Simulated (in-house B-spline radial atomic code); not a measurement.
Checks on a self-consistent run for the seaborgium ion Sg⁺, [Rn] 5f13 6d3 6g1 7s2. Level of theory: Dirac-Hartree-Fock, average of configuration, Fermi nucleus of rms radius 5.96664 fm; calculated with an all-electron radial atomic-structure program (B-spline basis).

| orbital | q | ε (Eh) | <1/r> | <r²> | small-component weight |
| --- | --- | --- | --- | --- | --- |
| 1s1/2 | 2 | -6104.84668 | 162.551 | 0.000170398 | 0.17901 |
| 2s1/2 | 2 | -1216.88535 | 42.6795 | 0.00244483 | 0.043541 |
| 2p1/2 | 2 | -1179.42831 | 42.8603 | 0.00161819 | 0.043921 |
| 2p3/2 | 4 | -886.28375 | 26.9009 | 0.0027668 | 0.034522 |
| 3s1/2 | 2 | -325.14124 | 15.1739 | 0.0159901 | 0.015229 |
| 3p1/2 | 2 | -307.73004 | 15.1235 | 0.0141229 | 0.015242 |
| 3p3/2 | 4 | -237.20250 | 10.8918 | 0.0200792 | 0.012485 |
| 3d3/2 | 4 | -210.56107 | 10.772 | 0.0148335 | 0.01234 |
| 3d5/2 | 6 | -197.78343 | 10.0663 | 0.0163701 | 0.01172 |
| 4s1/2 | 2 | -92.36425 | 6.47443 | 0.0722945 | 0.0057997 |
| 4p1/2 | 2 | -84.07646 | 6.37527 | 0.0708013 | 0.0057104 |
| 4p3/2 | 4 | -64.23419 | 4.96586 | 0.0948444 | 0.0047079 |
| 4d3/2 | 4 | -51.34882 | 4.78811 | 0.0911927 | 0.0044663 |
| 4d5/2 | 6 | -47.94900 | 4.53774 | 0.0983284 | 0.0042339 |
| 5s1/2 | 2 | -23.87635 | 2.93562 | 0.290581 | 0.0020537 |
| 5p1/2 | 2 | -20.24979 | 2.82502 | 0.306217 | 0.001947 |
| 5p3/2 | 4 | -14.88602 | 2.29416 | 0.406796 | 0.001562 |
| 4f5/2 | 6 | -31.00655 | 4.30128 | 0.0864148 | 0.0038604 |
| 4f7/2 | 8 | -30.04277 | 4.20798 | 0.0896061 | 0.003764 |
| 5d3/2 | 4 | -9.52632 | 2.07931 | 0.476381 | 0.0013277 |
| 5d5/2 | 6 | -8.72255 | 1.97812 | 0.515277 | 0.0012397 |
| 6s1/2 | 2 | -4.75059 | 1.27241 | 1.30499 | 0.00056044 |
| 6p1/2 | 2 | -3.45204 | 1.1648 | 1.5335 | 0.00048192 |
| 6p3/2 | 4 | -2.39084 | 0.926561 | 2.21635 | 0.00033078 |
| 5f5/2 | 5.5714 | -2.51231 | 1.5693 | 0.807459 | 0.00082404 |
| 5f7/2 | 7.4286 | -2.36532 | 1.52824 | 0.849255 | 0.00078879 |
| 6d3/2 | 1.2 | -1.00289 | 0.682937 | 4.03297 | 0.0001816 |
| 6d5/2 | 1.8 | -0.94251 | 0.642267 | 4.47259 | 0.00016027 |
| 6g7/2 | 0.44444 | -0.05559 | 0.0557076 | 543.153 | 1.4874e-06 |
| 6g9/2 | 0.55556 | -0.05560 | 0.0557119 | 543.116 | 1.4877e-06 |
| 7s1/2 | 2 | -0.88386 | 0.4821 | 7.81161 | 9.4568e-05 |

Electron-electron repulsion V_ee = 14101.1565 hartree.

(1) What total energy follows from the eigenvalues?

(2) Does the Dirac virial theorem hold?

(3) What diamagnetic shielding (Lamb formula) and susceptibility (Langevin formula) do the radii give?

Results:

(1) The eigenvalues count the repulsion twice, so E = Σqε - V_ee = -26620.739 - 14101.156 = -40721.895 hartree; the run printed -40721.895.

(2) For a point nucleus E = -2c²Σq·w, with w the small-component weight. Here Σq·w = 1.0815 and c = 137.0360, so the ratio E/(-2c²Σq·w) is 1.002495; the finite nucleus accounts for the departure from 1.

(3) σ = (α²/3)Σq<1/r> = 1035.4/(3·137.036²) = 18379 ppm, and χ = -0.79199×10⁻⁶·Σq<r²> = -481.5×10⁻⁶ cm³/mol with Σq<r²> = 607.99 bohr². Both are non-relativistic formulas without the paramagnetism of open shells; for so heavy an element the full relativistic shielding is larger by tens of per cent and can be twice as large.

The run behind this took 5.3 s of wall time on one thread (processor not recorded).
